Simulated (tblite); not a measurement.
C4H14SSi2.
Geometry (GFN2-xTB, Å), atoms numbered from 1 in this order:
```
atom  x, y, z in Å
C1    -1.8520   -0.7287    1.3290
C2    -1.0993   -0.0701    0.1741
C3    -1.5220   -0.7278   -1.1404
C4    -1.4581    1.4158    0.1239
Si5    0.7768   -0.2886    0.4507
S6     1.7957    0.6511   -1.1932
Si7    3.8584    0.3196   -0.7304
H8    -1.5810   -0.2750    2.2798
H9    -1.6268   -1.7914    1.3848
H10   -2.9273   -0.6166    1.1939
H11   -1.3072   -1.7948   -1.1293
H12   -0.9925   -0.2792   -1.9781
H13   -2.5920   -0.5973   -1.3019
H14   -2.5284    1.5413   -0.0389
H15   -0.9293    1.9078   -0.6894
H16   -1.1957    1.9124    1.0563
H17    1.1588   -1.7007    0.4702
H18    1.2197    0.3587    1.6856
H19    4.0931   -1.1172   -0.6602
H20    4.5479    0.9526   -1.8400
H21    4.1522    0.9452    0.5529
```

Calculated harmonic vibrations of the isolated species, GFN2-xTB (tblite), most abundant isotopes, no scaling. Against measured fundamentals such values can be off by several per cent, at times by over 20. Modes of hydrogen on silicon can be 10 to 20 % off. One conformer, not necessarily the lowest.

Harmonic wavenumbers (cm⁻¹): 28.5, 47.9, 79.7, 82.4, 124.6, 210.9, 225.3, 241.7, 263.4, 268.0, 362.7, 369.9, 389.2, 478.8, 494.4, 515.7, 529.4, 569.7, 584.4, 627.3, 714.6, 750.1, 763.6, 769.2, 793.9, 892.0, 968.0, 973.8, 974.1, 1035.4, 1036.4, 1223.8, 1226.1, 1238.6, 1410.8, 1412.9, 1433.2, 1495.9, 1497.9, 1500.6, 1511.0, 1514.3, 1517.2, 2246.6, 2269.1, 2302.4, 2314.1, 2368.7, 2999.7, 3001.7, 3007.5, 3017.3, 3020.9, 3025.8, 3032.0, 3033.7, 3037.0.

A = 3224, B = 679.2, C = 647.6 MHz; mass 150.035 u (most abundant isotopes); point group Cs, symmetry number 1.

Q: Zero-point energy?

A: Half the sum of the wavenumbers: 35912 cm⁻¹ = 429.60 kJ/mol.

Q: Give the ideal-gas entropy at 273.15 K and 1 bar in the rigid-rotor, harmonic-oscillator model (classical rotation).

A: Translation 169.53, rotation 123.62, vibration 153.00: S = 446.1 J/(mol K).

Q: And Cp and H(273.15 K) − H(0)?

A: Cp = 183.63 J/(mol K), of which vibrations give 150.37 (their classical limit is 57 R = 473.9); H(273.15 K) − H(0) = 30.45 kJ/mol without the zero-point energy, 21.37 from vibrations.

Q: How do the functions run with temperature in this model?

A: 
```
 T (K)  S (J/(mol K))  Cp (J/(mol K))  H − H(0) (kJ/mol)  G − H(0) (kJ/mol)  ln q(vib)
   150          356.4           120.4              11.63             -41.83       4.68
   250          430.4           172.5              26.33             -81.27       8.19
298.15          462.7           195.2              35.19            -102.78       9.85
   400          526.2           237.8              57.30            -153.19      13.28
   600          635.6           302.4             111.70            -269.68      19.65
   900          771.6           367.7             212.96            -481.47      28.32
```

q(vib) and H(0) count from the zero-point level.

Q: What must be added to the electronic energy to get the Gibbs energy at 273.15 K and 1 bar?

A: ZPE + [H(273.15 K) − H(0)] − T·S = 429.60 + 30.45 − 121.86 = 338.19 kJ/mol.

Q: Blend soft modes into free rotors: weight 1/[1 + (100 cm⁻¹/ν̃)⁴] for the oscillator and the rest for a rotor with moment μB/(μ + B), μ = h/(8π²ν), B = 10⁻⁴⁴ kg m². What vibrational entropy results?

A: 136.49 J/(mol K) in place of 153.00, which changes −T·S at 273.15 K by +4.51 kJ/mol.

Q: Which modes carry the vibrational entropy at 273.15 K?

A: 28.5 cm⁻¹: 24.09; 47.9 cm⁻¹: 19.79; 79.7 cm⁻¹: 15.59; 82.4 cm⁻¹: 15.32; 124.6 cm⁻¹: 11.96; 210.9 cm⁻¹: 7.85 J/(mol K); the other 51 give 58.39 together.

Hindered rotation and anharmonicity are outside this model. Other conformers, if any are populated, would add a mixing term that is left out.

The GFN2-xTB harmonic vibrations run behind this (21 atoms in its input) needed 1.8 s on one thread of Arm Neoverse N1. The host was shared with other jobs, which can slow a run.
